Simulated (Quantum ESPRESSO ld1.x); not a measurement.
Values are calculated unless marked as measured or tabulated.
Lr68+, 35 electrons, occupied as [Ar] 3d10 4s2 4p5 (the NIST ground configuration).

Code: ld1.x of Quantum ESPRESSO 7.5. Model: scalar-relativistic Kohn-Sham, LDA (Slater exchange, Perdew-Wang correlation), spin-polarised, spherical densities, point nucleus; open shells are filled with parallel spins first.

Energy parts (hartree):
total: -33395.937
kinetic: 42814.778
electron-nucleus: -81024.292
Hartree: 5197.300
exchange-correlation: -383.723

Orbitals (lengths in bohr, moments of r in powers of bohr; <r^-3> diverges for s and p1/2; r(max) is where P^2 peaks):
orbital,occ.,eigenvalue (hartree),<r^4>,r(max),<r^-3>
1s up,1,-5830.08,1.034e-07,0.006458,-
1s down,1,-5830.01,1.033e-07,0.006458,-
2s up,1,-1269.86,0.00001324,0.04002,-
2s down,1,-1269.82,0.00001324,0.04002,-
2p up,3,-1036.29,0.00001391,0.03564,78430
2p down,3,-1036.23,0.00001391,0.03564,78420
3s up,1,-443.646,0.0004406,0.1137,-
3s down,1,-443.587,0.0004404,0.1137,-
3p up,3,-379.650,0.0005692,0.1193,20720
3p down,3,-379.585,0.0005688,0.1193,20730
3d up,5,-336.247,0.0004313,0.09770,2054
3d down,5,-336.187,0.0004309,0.09770,2054
4s up,1,-214.262,0.006176,0.2407,-
4s down,1,-214.058,0.006175,0.2407,-
4p up,3,-190.591,0.008126,0.2578,7434
4p down,2,-190.383,0.008130,0.2578,7434

The highest occupied level is 4p down at -5180.6 eV. For comparison, the ionisation energy in NIST's Atomic Spectra Database is 5070 eV (theoretical). In exact Kohn-Sham theory the highest level is minus the ionisation energy, but local and semilocal functionals leave it too shallow, through self-interaction and a potential that decays too fast; potentials with the right tail come closer. The density falls to 0.001 e/bohr^3 at r = 0.69 bohr. Spin moment in Bohr magnetons: 1.

Beside tabulated values, note that scalar-relativistic runs lack spin-orbit coupling.

Run time: the calculation behind this took 1.4 s of wall time on one thread (processor not recorded).
